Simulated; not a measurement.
Species: Cm. Configuration: [Rn] 5f7 7s2 7p1 (not the ground configuration). Method: Dirac Kohn-Sham, XLYP, spin-unpolarised, spherical densities, finite nucleus; open shells are shared between the two j in proportion to 2j + 1; Fermi nuclear charge, rms radius 5.8153 fm; computed with a radial shooting solver on a logarithmic mesh with Libxc functionals.

Normalised radial functions P(r) = r R(r) (large component), r in bohr:

r,5f7/2,7p3/2
0.003305,0.0000,0.0031
0.004588,0.0000,0.0054
0.006421,0.0000,0.0092
0.008985,0.0001,0.0151
0.01257,0.0003,0.0234
0.01745,0.0011,0.0333
0.02442,0.0035,0.0418
0.03418,0.0107,0.0415
0.04782,0.0303,0.0229
0.06639,0.0755,-0.0153
0.0929,0.1689,-0.0541
0.13,0.3156,-0.0469
0.1819,0.4615,0.0247
0.2525,0.4674,0.0824
0.3534,0.1904,0.0226
0.4945,-0.3328,-0.1010
0.692,-0.8138,-0.0865
0.9606,-0.9614,0.0870
1.344,-0.7877,0.2026
1.881,-0.4899,0.0893
2.632,-0.2392,-0.1778
3.654,-0.0933,-0.4020
5.113,-0.0260,-0.4569
7.155,-0.0047,-0.3391
10.01,-0.0005,-0.1698
13.9,0.0000,-0.0544
19.45,0.0000,-0.0087

5f7/2: eigenvalue -8.355 eV, 1 radial node at r = 0.404 bohr, <r> = 1.25 bohr, 90 % of the charge inside 2.01 bohr. 7p3/2: eigenvalue -1.603 eV, 5 radial nodes at r = 0.0590, 0.165, 0.375, 0.828, 2.13 bohr, <r> = 5.80 bohr, 90 % of the charge inside 8.78 bohr.

Time and hardware: the calculation behind this needed 0.2 s (wall time) on one thread of Arm Neoverse V2. The host was shared with other jobs.
